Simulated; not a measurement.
The uranium ion U22+, 70 electrons, occupied as [Xe] 4f14 5d2. Calculated with a radial shooting solver on a logarithmic mesh with Libxc functionals: scalar-relativistic Kohn-Sham, LB94 model potential, spin-polarised, spherical densities, finite nucleus; open shells are filled with parallel spins first (spin-orbit coupling, left out, can overturn this in heavy ions); Fermi nuclear charge, rms radius 5.8571 fm.

Unscreened Slater integrals over Kohn-Sham orbitals (hartree). They are taken over the spin-up orbitals. Empty in this configuration: 6s.

\begin{tabular}{lr}
integral & value \\ \hline
F0(5d,5d) & 1.1592 \\
F2(5d,5d) & 0.61870 \\
F4(5d,5d) & 0.42779 \\
F0(5d,5p) & 1.2122 \\
F2(5d,5p) & 0.64296 \\
G1(5d,5p) & 0.80786 \\
G3(5d,5p) & 0.51498 \\
F0(5d,5s) & 1.2577 \\
G2(5d,5s) & 0.58445 \\
F0(5d,4f) & 1.4466 \\
F2(5d,4f) & 0.42962 \\
F4(5d,4f) & 0.21674 \\
G1(5d,4f) & 0.12516 \\
G3(5d,4f) & 0.13338 \\
G5(5d,4f) & 0.11233 \\
F0(5d,6s) & 0.91680 \\
G2(5d,6s) & 0.15606 \\
F0(5p,5p) & 1.2767 \\
F2(5p,5p) & 0.68997 \\
F0(5p,5s) & 1.3334 \\
G1(5p,5s) & 0.88859 \\
F0(5p,4f) & 1.5617 \\
F2(5p,4f) & 0.50755 \\
G2(5p,4f) & 0.15775 \\
G4(5p,4f) & 0.14638 \\
F0(5p,6s) & 0.93885 \\
G1(5p,6s) & 0.10250 \\
F0(5s,5s) & 1.4028 \\
F0(5s,4f) & 1.6850 \\
G3(5s,4f) & 0.19839 \\
F0(5s,6s) & 0.95861 \\
G0(5s,6s) & 0.067291 \\
F0(4f,4f) & 2.6073 \\
F2(4f,4f) & 1.3492 \\
F4(4f,4f) & 0.87221 \\
F6(4f,4f) & 0.63543 \\
F0(4f,6s) & 1.0533 \\
G3(4f,6s) & 0.053934 \\
F0(6s,6s) & 0.80592 \\
\end{tabular}

Derived for the open shells (J is the average intra-shell exchange parameter used in DFT+U). 5d: Racah B = F2/49 - 5 F4/441 = 0.007776 hartree, C = 35 F4/441 = 0.03395 hartree, C/B = 4.37, F4/F2 = 0.691, J = (F2 + F4)/14 = 0.07475 hartree.

The calculation behind this took 0.29 s of wall time on one thread (processor not recorded).
